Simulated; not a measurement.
Input (revPBE/def2-TZVPD):

Input:
```yaml
crystal:
  periodic: [false, false, false]
  atoms:
    - {symbol: B, position_ang: [-1.14843013, -0.20711146, -0.57074051]}
    - {symbol: H, position_ang: [-2.11309867, -0.00850657, 0.29779315]}
    - {symbol: H, position_ang: [-1.98906154, 0.74003706, -0.22342433]}
    - {symbol: H, position_ang: [-1.35046174, -0.84431374, -1.53393370]}
    - {symbol: O, position_ang: [1.23993208, 0.13546234, 0.48961728]}
    - {symbol: C, position_ang: [0.21255265, 0.01077363, 0.06605486]}
basis:
  gaussian:
    orbitals: def2-TZVPD
hamiltonian:
  xc: {name: revPBE}
total_charge: 1
magnetization: {spin_polarized: true, initial_magnetization: 1}
output: {forces: true}
```

End of the output:

```
mean field evaluation 2: about -3694.2556 eV, gradient 1.3e2 eV
mean field evaluation 4: about -3797.8994 eV, gradient 1.3e1 eV
mean field evaluation 8: about -3798.8291 eV, gradient 1.2e-1 eV
mean field evaluation 16: about -3798.8178 eV, gradient 6.2e-4 eV
mean field -3798.81782412 eV, -139.6039801053 hartree, gradient 2.4e-5 eV, S^2 0.753141; 0 other end points of the search recorded, 0 dependent functions left out
the calculation of the forces begins
reference -3798.81787375 eV, -139.6039819291 hartree; 11, 10 occupied and 130, 131 virtual orbitals, 676 factors
Total energy: -3798.81787375 eV, -139.6039819291 hartree
Atom 0 at    -1.148430    -0.207111    -0.570741 Å, force     0.021218     0.055433     0.084659 eV/Å
Atom 1 at    -2.113099    -0.008507     0.297793 Å, force    -0.106519    -0.112533     0.143335 eV/Å
Atom 2 at    -1.989062     0.740037    -0.223424 Å, force    -0.056118     0.191624    -0.068452 eV/Å
Atom 3 at    -1.350462    -0.844314    -1.533934 Å, force    -0.070308    -0.170305    -0.261314 eV/Å
Atom 4 at     1.239932     0.135462     0.489617 Å, force     1.828211     0.208303     0.734224 eV/Å
Atom 5 at     0.212553     0.010774     0.066055 Å, force    -1.616485    -0.172523    -0.632452 eV/Å
Dipole moment:    -0.880952     0.103814    -0.060553 e Å
```
